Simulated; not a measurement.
The numbers below are computed, except where a source is named.
Ds, configuration [Rn] 5f14 6d9 7s1 (a chosen configuration; the ground configuration is not known). Level of theory: Dirac Kohn-Sham, PBEsol, spin-unpolarised, spherical densities, finite nucleus; open shells fill j = l - 1/2 first; Fermi nuclear charge, rms radius 6.05 fm (estimated from 0.836 A^(1/3) + 0.57 fm) (a radial shooting solver on a logarithmic mesh with Libxc functionals).

Radial electron density D(r) = 4 pi r^2 rho(r):

| r (bohr) | D(r) (e/bohr) |
|---|---|
| 0.001028 | 67.59 |
| 0.001216 | 79.74 |
| 0.001427 | 92.60 |
| 0.001675 | 106.6 |
| 0.001965 | 121.4 |
| 0.002325 | 137.5 |
| 0.002728 | 152.7 |
| 0.003201 | 167.0 |
| 0.003787 | 180.0 |
| 0.004444 | 189.4 |
| 0.005215 | 195.1 |
| 0.00612 | 196.2 |
| 0.007239 | 192.6 |
| 0.008496 | 185.3 |
| 0.00997 | 176.2 |
| 0.0117 | 168.2 |
| 0.01384 | 164.6 |
| 0.01624 | 168.6 |
| 0.01906 | 180.3 |
| 0.02237 | 197.2 |
| 0.02646 | 214.2 |
| 0.03105 | 222.0 |
| 0.03644 | 217.2 |
| 0.0431 | 201.4 |
| 0.05058 | 186.8 |
| 0.05936 | 184.9 |
| 0.06965 | 199.5 |
| 0.0824 | 219.9 |
| 0.09669 | 223.5 |
| 0.1135 | 202.0 |
| 0.1332 | 170.2 |
| 0.1575 | 154.4 |
| 0.1848 | 164.2 |
| 0.2169 | 174.9 |
| 0.2566 | 157.8 |
| 0.3011 | 117.6 |
| 0.3534 | 82.49 |
| 0.4147 | 70.05 |
| 0.4906 | 71.06 |
| 0.5757 | 67.50 |
| 0.6756 | 55.33 |
| 0.7928 | 41.06 |
| 0.9378 | 29.42 |
| 1.101 | 21.75 |
| 1.291 | 16.00 |
| 1.516 | 11.43 |
| 1.793 | 7.745 |
| 2.104 | 5.143 |
| 2.469 | 3.241 |
| 2.921 | 1.835 |
| 3.427 | 0.9555 |
| 4.022 | 0.4352 |
| 4.72 | 0.1704 |
| 5.583 | 0.05326 |
| 6.552 | 0.01443 |
| 7.689 | 0.003118 |
| 9.023 | 0.0005222 |

D(r) has 5 maxima, at r = 0.00588, 0.0318, 0.0914, 0.217, 0.498 bohr, and minima at 0.0138, 0.0557, 0.158, 0.428 bohr, inside which lie 2.23, 10.56, 30.23, 63.50 electrons.

Timing: the run behind this took 0.22 s on one thread (processor not recorded).
